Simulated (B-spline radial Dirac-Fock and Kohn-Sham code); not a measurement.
## Binding energies of Fm⁴¹⁺

System: the Fm⁴¹⁺ ion in the configuration 1s2 2s2 2p6 3s2 3p6 3d10 4s2 4p6 4d10 4f13; nuclear rms radius 5.8852 fm (A = 257).

Model: ΔSCF Dirac-Fock with Breit, self-energy and vacuum polarisation, finite nucleus, configuration average. Program: a B-spline atomic structure program. Correlation and solid-state effects are left out. Energies are counted from the vacuum level.

All terms are in eV, carry their sign (relaxation lowers the binding energy) and add up to the binding energy; ⟨r⟩ is the mean radius of the orbital in the initial state.

```
  subshell  −ε (Koopmans)  relaxation    Gaunt  retardation      QED  binding energy  ⟨r⟩ (bohr)
    K (1s)       144564.0      -90.86  -713.32        69.26  -346.35        143482.7       0.012
   L1 (2s)        29310.8      -46.57   -91.72         7.42   -60.80               ?       0.049
L2 (2p1/2)        28381.7      -52.85  -153.10        13.45    -7.60         28181.5       0.040
L3 (2p3/2)        22523.4      -45.15   -92.49        23.12    -8.64         22400.2       0.051
   M1 (3s)         8759.1      -19.96   -19.81         1.74   -14.37          8706.7       0.129
M2 (3p1/2)         8334.9      -21.62   -32.14         2.32    -2.31          8281.1       0.121
M3 (3p3/2)         6936.3      -17.81   -19.15         4.98    -2.50          6901.8       0.141
M4 (3d3/2)         6284.8      -21.36   -14.85         1.59     0.81          6251.0       0.121
M5 (3d5/2)         6017.2      -20.14   -10.80         1.73     0.17          5988.1       0.127
   N1 (4s)         3387.2       -4.29    -5.68         0.56    -4.11          3373.7       0.276
N2 (4p1/2)         3189.6       -4.54    -8.86         0.68    -0.63          3176.2       0.272
N3 (4p3/2)         2791.4       -3.27    -5.09         1.42    -0.71          2783.7       0.306
N4 (4d3/2)         2481.4       -3.68    -3.53         0.39     0.19          2474.8       0.298
N5 (4d5/2)         2408.7       -3.30    -2.48         0.44     0.03          2403.3       0.308
 N6,7 (4f)         1996.9       -4.09    -0.86         0.09     0.16          1992.2       0.290
```

Q: Which binding energy belongs in the row of L1 (2s)?

A: 29119.1 eV, the sum of the terms in that row (to rounding).

For the deepest level, K (1s), the Breit terms make up -0.449 % of the binding energy, QED -0.241 % and orbital relaxation -0.063 %.

Spin-orbit splittings: 2p 5781.3 eV, 3p 1379.3 eV, 3d 262.8 eV, 4p 392.5 eV, 4d 71.42 eV.

Going to the tabulated ground configuration of the next ion removes an electron from N6,7 (4f), computed at 1992.2 eV. NIST lists 1850 ± 90 eV as the ionisation energy of this species (theoretical), -142.16 eV from the computed value. Where a p, d or f shell is open in either ion the computed value averages over both j values and all terms, while the table refers to the lowest levels; that difference holds spin-orbit splitting (largest in heavy or highly charged ions), term energies where several electrons share open shells, and correlation, and it can reach 10 % or more.
